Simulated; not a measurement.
CH₂InNO⁻, that is InH2(NCO) with one electron more. Total charge -1; doublet. Geometry PBE0-D4/def2-SVP, that of the neutral singlet; atoms count from 1.

```xyz
6

In    0.190    1.160    0.765
H    -0.984    2.355    0.415
H     1.537    1.045    1.812
N    -0.088   -0.546   -0.331
C    -0.249   -1.526   -1.003
O    -0.406   -2.488   -1.658
```

In the def2 sets In takes a core potential; there is no spin–orbit coupling. The highest occupied level of the charge -1 doublet lies above zero (up to 0.89 eV). By energy differences its removal costs 0.68 eV (vertical, to the charge 0 singlet, at PBE0-D4/def2-TZVPD); a positive level beside a positive removal energy at the same level points to self-interaction error.

Estimate the Mulliken populations from the PBE0/def2-TZVPD orbitals of the program.


```json
{"atom": "In1", "charge (e)": "-0.41", "spin (α − β)": "1.12"}
{"atom": "H2", "charge (e)": "-0.09", "spin (α − β)": "-0.06"}
{"atom": "H3", "charge (e)": "-0.09", "spin (α − β)": "-0.06"}
{"atom": "N4", "charge (e)": "-0.36", "spin (α − β)": "-0.03"}
{"atom": "C5", "charge (e)": "0.44", "spin (α − β)": "0.02"}
{"atom": "O6", "charge (e)": "-0.49", "spin (α − β)": "0.02"}
```
Mulliken values and Mayer orders depend strongly on the basis. With diffuse functions, as here, like atoms can get unlike values, and bond orders can come out too low or too high.

Where does the spin sit?

Summed by element: In 1.12, H -0.12, N -0.03, C 0.02, O 0.02, of 1 unpaired in all. Largest on single atoms: In1 1.12, H3 -0.06, H2 -0.06.

And the Mayer bond orders between bonded heavy atoms (over 0.3)?

In1–N4 0.76 (2.05 Å); N4–C5 1.86 (1.20 Å); C5–O6 1.61 (1.17 Å).
